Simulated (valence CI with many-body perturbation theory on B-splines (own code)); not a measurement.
# Energy levels of Cf XLIX

Computed by relativistic CI+MBPT: four valence electrons over a frozen Dirac-Fock core [Kr] 4d10, a basis of 8 s, 8 p, 9 d, 9 f, 6 g, 3 h, 2 i functions for each j, with the one-electron correlation potential Σ1, the two-electron term Σ2, the three-electron term Σ3, Breit, model QED; selected CI, second order for the rest, scaled by the run's own slope (own B-spline code, finite nucleus).

No measured spectrum was set against this ion. As an estimate, large intervals hold to a few tenths of a per cent, small ones and those within an open d or f shell to about a per cent. Core correlation moves these levels by up to 11000 cm⁻¹, and in measured spectra 5 to 20 % of such shifts remained as error; rates that hang on mixing are uncertain with them. Only levels of the ground parity were solved; by the run's estimate the other parity begins above the list, which can be wrong where configurations are misplaced.

Levels 1 to 45 of 63, with energies above the lowest level, (4f5/2^4) J=4. "Leading %" is the weight of the configuration and term that name the level; weights of strongly mixed levels are sums over their largest components and can fall short. In the jj column 3d3/2^4 stands for four electrons in 3d with j = 3/2. Lifetimes count E1, E2, E3, M1 and M2 decay at the calculated energies, and are blank where another channel may lead or the interval is too uncertain; long ones can be off by a factor of two.

```
No.  Configuration  Term   J  E (cm⁻¹)  Leading %  Lifetime      g               Leading jj
  1            4f4    5I   4         0         41            0.765           4f5/2^4 (94 %)
  2            4f4    3F   2     49150         38    27.7 s  0.857           4f5/2^4 (98 %)
  3            4f4    5I   5    134740         70   11.0 μs  0.939     4f5/2^3 4f7/2 (96 %)
  4            4f4    3P   0    152130         58    150 ms                  4f5/2^4 (96 %)
  5            4f4    5I   4    164330         34   13.1 μs  0.952     4f5/2^3 4f7/2 (92 %)
  6            4f4    5F   1    174840         60   24.5 μs  0.251     4f5/2^3 4f7/2 (98 %)
  7            4f4    3K   6    177050         41    568 μs  0.969     4f5/2^3 4f7/2 (90 %)
  8            4f4    3L   7    186130         36   84.8 ms  0.986     4f5/2^3 4f7/2 (95 %)
  9            4f4    3G   3    188460         44   31.8 μs  0.959     4f5/2^3 4f7/2 (98 %)
 10            4f4    5G   2    191760         40   25.3 μs  0.769     4f5/2^3 4f7/2 (98 %)
 11            4f4    3M   8    192000         32    575 ms  0.999     4f5/2^3 4f7/2 (97 %)
 12            4f4    5G   3    197900         39   10.5 μs  1.057     4f5/2^3 4f7/2 (99 %)
 13            4f4    3P   2    208320         30   64.8 μs  1.319     4f5/2^3 4f7/2 (95 %)
 14            4f4    3G   5    227330         24   92.3 μs  1.055     4f5/2^3 4f7/2 (94 %)
 15            4f4    3F   4    255950         27    124 μs  1.122     4f5/2^3 4f7/2 (91 %)
 16            4f4    5D   1    277750         62   17.1 μs  1.492     4f5/2^3 4f7/2 (97 %)
 17            4f4    5G   4    293820         25   51.5 μs  1.100     4f5/2^3 4f7/2 (79 %)
 18            4f4    5I   6    296680         48   7.46 μs  1.018   4f5/2^2 4f7/2^2 (74 %)
 19            4f4    3K   6    303630         28   21.9 μs  1.043     4f5/2^3 4f7/2 (72 %)
 20            4f4    3G   5    317630         26   69.9 μs  1.137     4f5/2^3 4f7/2 (71 %)
 21            4f4    5I   7    320650         50   10.8 μs  1.045   4f5/2^2 4f7/2^2 (90 %)
 22            4f4    5D   2    320810         39   48.4 μs  1.285     4f5/2^3 4f7/2 (71 %)
 23            4f4    5D   3    322090         27   84.4 μs  1.162     4f5/2^3 4f7/2 (77 %)
 24            4f4    3M   8    332150         39   12.4 μs  1.061   4f5/2^2 4f7/2^2 (93 %)
 25            4f4    3H   4    338690         28   5.33 μs  0.997   4f5/2^2 4f7/2^2 (95 %)
 26            4f4    3I   5    343480         17   7.51 μs  1.065   4f5/2^2 4f7/2^2 (90 %)
 27            4f4    5F   2    346500         55   6.77 μs  0.976   4f5/2^2 4f7/2^2 (96 %)
 28            4f4    3G   3    349270         45   7.51 μs  0.955   4f5/2^2 4f7/2^2 (98 %)
 29            4f4    3P   1    358420         62   10.1 μs  1.010   4f5/2^2 4f7/2^2 (98 %)
 30            4f4    5S   2    363230         36   8.64 μs  1.292   4f5/2^2 4f7/2^2 (87 %)
 31            4f4    3M   9    364880         72   15.8 μs  1.032  4f5/2^2 4f7/2^2 (100 %)
 32            4f4    3L   8    368190         61   30.6 μs  1.008   4f5/2^2 4f7/2^2 (98 %)
 33            4f4    3F   4    371610         45   11.9 μs  1.193   4f5/2^2 4f7/2^2 (95 %)
 34            4f4    3P   0    376570         91   29.1 μs          4f5/2^2 4f7/2^2 (98 %)
 35            4f4    3H   5    378280         42   15.0 μs  1.040   4f5/2^2 4f7/2^2 (91 %)
 36            4f4    3F   2    380910         39   6.94 μs  0.730   4f5/2^2 4f7/2^2 (97 %)
 37            4f4    3I   6    381080         52   18.7 μs  1.033   4f5/2^2 4f7/2^2 (96 %)
 38            4f4    3I   7    391600         40   22.3 μs  1.041   4f5/2^2 4f7/2^2 (96 %)
 39            4f4    3D   3    392270         38   17.4 μs  1.123   4f5/2^2 4f7/2^2 (87 %)
 40            4f4    5G   4    394170         23   7.62 μs  1.037   4f5/2^2 4f7/2^2 (78 %)
 41            4f4    3H   6    398370         33   20.0 μs  1.059   4f5/2^2 4f7/2^2 (88 %)
 42            4f4    1N  10    408590         52   1.40 ms  1.041   4f5/2^2 4f7/2^2 (96 %)
 43            4f4    3H   4    417380         39   12.6 μs  1.098   4f5/2^2 4f7/2^2 (98 %)
 44            4f4    3K   6    422950         39   15.5 μs  1.078   4f5/2^2 4f7/2^2 (92 %)
 45            4f4    3I   5    426420         30   19.5 μs  1.028   4f5/2^2 4f7/2^2 (82 %)
```

Where two levels of one J and parity lie close, their mixing, g and order are uncertain.

The ionisation energy to 4f3 4I°_9/2 of the next ion comes out as 2533.9 eV (NIST: 2490 ± 120 eV (theoretical)). All 63 levels together are meant to be complete up to 523550 cm⁻¹.

Cost: the run behind this took 3.6 min of wall time on one thread of Intel Xeon at 2.3 GHz. The host was shared with other jobs.
